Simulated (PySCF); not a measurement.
Level dependence for SMILES [Te](C)[Te]C, C₂H₆Te₂

Geometry:
```tsv
atom	x (Å)	y (Å)	z (Å)
C1	2.210	0.104	0.070
Te2	0.984	-1.676	-0.033
Te3	-1.236	-0.684	1.141
C4	-2.169	0.165	-0.616
H5	3.189	-0.157	-0.358
H6	1.748	0.907	-0.517
H7	2.326	0.405	1.118
H8	-2.294	-0.617	-1.375
H9	-1.557	0.988	-1.002
H10	-3.152	0.544	-0.302
```

Two-component X2C with spin–orbit coupling, PySCF, PBE0-D3(BJ)/def2-SVP geometry. At PBE/pcSseg-1 (x2c-TZVPall-2c with free s on Te), spin–orbit X2C: σ(Te, atom 2), ppm = 3653; σ(C1), ppm = 202.4; Vzz(Te, atom 2), au = -9.702.

Problem. How do these values move with PBE0/pcJ-1 (dyall-v2z on Te), spin–orbit X2C; B3LYP/pcJ-1 (dyall-v2z on Te), spin–orbit X2C; BHandHLYP/pcJ-1 (dyall-v2z on Te), spin–orbit X2C; KT2/pcJ-1 (dyall-v2z on Te), spin–orbit X2C; PBE/pcJ-1 (dyall-v2z on Te), spin–orbit X2C?

Solution. 
```json
{"level": "PBE0/pcJ-1 (dyall-v2z on Te), spin–orbit X2C", "σ(Te, atom 2), ppm": "3887", "σ(C1), ppm": "209.9", "Vzz(Te, atom 2), au": "-10.118", "basis functions": "356"}
{"level": "B3LYP/pcJ-1 (dyall-v2z on Te), spin–orbit X2C", "σ(Te, atom 2), ppm": "3677", "σ(C1), ppm": "207.1", "Vzz(Te, atom 2), au": "-10.230", "basis functions": "356"}
{"level": "BHandHLYP/pcJ-1 (dyall-v2z on Te), spin–orbit X2C", "σ(Te, atom 2), ppm": "3969", "σ(C1), ppm": "215.0", "Vzz(Te, atom 2), au": "-10.514", "basis functions": "356"}
{"level": "KT2/pcJ-1 (dyall-v2z on Te), spin–orbit X2C", "σ(Te, atom 2), ppm": "3763", "σ(C1), ppm": "209.8", "Vzz(Te, atom 2), au": "-9.446", "basis functions": "356"}
{"level": "PBE/pcJ-1 (dyall-v2z on Te), spin–orbit X2C", "σ(Te, atom 2), ppm": "3634", "σ(C1), ppm": "203.6", "Vzz(Te, atom 2), au": "-9.807", "basis functions": "356"}
```

σ(Te, atom 2), ppm: from 3634 (PBE/pcJ-1 (dyall-v2z on Te), spin–orbit X2C) to 3969 (BHandHLYP/pcJ-1 (dyall-v2z on Te), spin–orbit X2C). σ(C1), ppm: from 202.4 (PBE/pcSseg-1 (x2c-TZVPall-2c with free s on Te), spin–orbit X2C) to 215.0 (BHandHLYP/pcJ-1 (dyall-v2z on Te), spin–orbit X2C). Vzz(Te, atom 2), au: from -10.514 (BHandHLYP/pcJ-1 (dyall-v2z on Te), spin–orbit X2C) to -9.446 (KT2/pcJ-1 (dyall-v2z on Te), spin–orbit X2C).

Time and hardware: 6 timed runs behind this (inputs of 10 atoms) took 1.8 to 9.7 min of wall time each (median 4.3 min), on one thread of various Arm Neoverse and Intel Xeon processors. Of these: KT2/pcJ-1 Te:dyall-v2z NMR shielding, 1.8 min; PBE/pcJ-1 Te:dyall-v2z NMR shielding, 1.9 min; PBE0/pcJ-1 Te:dyall-v2z NMR shielding, 5.5 min; B3LYP/pcJ-1 Te:dyall-v2z NMR shielding, 8.5 min; BHandHLYP/pcJ-1 Te:dyall-v2z NMR shielding, 9.7 min. The times give a sense of scale, and aren't a controlled comparison. The hosts were shared with other jobs.
